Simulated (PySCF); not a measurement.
Calculation: PBE-D3(BJ)/def2-TZVP // PBE0-D4/def2-SVP in PySCF. All species are isolated molecules in the gas phase. 

Reference species: [In(H)3(NH3)] (neutral, multiplicity 1).

```
Property          Value
-------------  --------
LUMO           -1.30 eV
dipole moment    4.82 D
```

Changed species: [In(H)3(N(CH3)3)] (adduct with N(CH3)3; the reference has adduct with NH3).

Task: Give the shifts of the LUMO and dipole moment.

Result: the LUMO goes up by 0.51 eV, to -0.79 eV; the dipole moment falls by 0.59 D, to 4.23 D.
